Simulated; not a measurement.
Basis sets compared for Zn(CCH)2 (C₄H₂Zn). Total charge 0; singlet. Geometry r2SCAN-D4/def2-SVP. The program on 4 threads of Arm Neoverse V2 on a shared host; times are rough, and most runs start from earlier orbitals.

```xyz
7

Zn   -0.001    0.007    0.002
C    -0.006    0.431   -1.809
C    -0.009    0.707   -3.002
H    -0.012    0.950   -4.051
C     0.006   -0.422    1.811
C     0.009   -0.709    3.001
H     0.014   -0.963    4.047
```

The 6-31G sets use Cartesian d functions.

Binding counts from free atoms (Zn singlet, C triplet, H doublet) in the same basis, without a counterpoise term.

```csv
level,functions,energy (Eh),HOMO (eV),LUMO (eV),binding per atom (eV),wall time
HF/STO-3G,40,-1907.8340,-4.18,4.87,3.62,0.2 s
HF/6-31G,69,-1929.9640,-10.32,1.89,3.01,0.35 s
HF/def2-TZVP,184,-1930.3764,-10.51,1.62,3.11,1.4 s
PBE-D4/def2-SVP,97,-1932.0479,-6.61,-1.45,4.63,0.8 s
PBE-D4/def2-TZVP,184,-1932.4861,-6.84,-1.99,4.56,1.4 s
r2SCAN-D4/def2-TZVP,184,-1932.8424,-7.04,-1.76,4.42,2.9 s
PBE0-D4/def2-SVP,97,-1932.0806,-7.84,-0.55,4.50,1 s
PBE0-D4/def2-TZVP,184,-1932.5076,-8.00,-1.15,4.43,2.2 s
```

(1) Estimate the rows for PBE-D4/def2-TZVPD, r2SCAN-D4/def2-TZVPD, PBE0-D4/def2-TZVPD.

## Answers

(1) 
```tsv
level	functions	energy (Eh)	HOMO (eV)	LUMO (eV)	binding per atom (eV)	wall time
PBE-D4/def2-TZVPD	217	-1932.4872	-6.85	-2.00	4.56	2.5 s
r2SCAN-D4/def2-TZVPD	217	-1932.8431	-7.05	-1.77	4.42	5.5 s
PBE0-D4/def2-TZVPD	217	-1932.5084	-8.00	-1.17	4.43	3.2 s
```
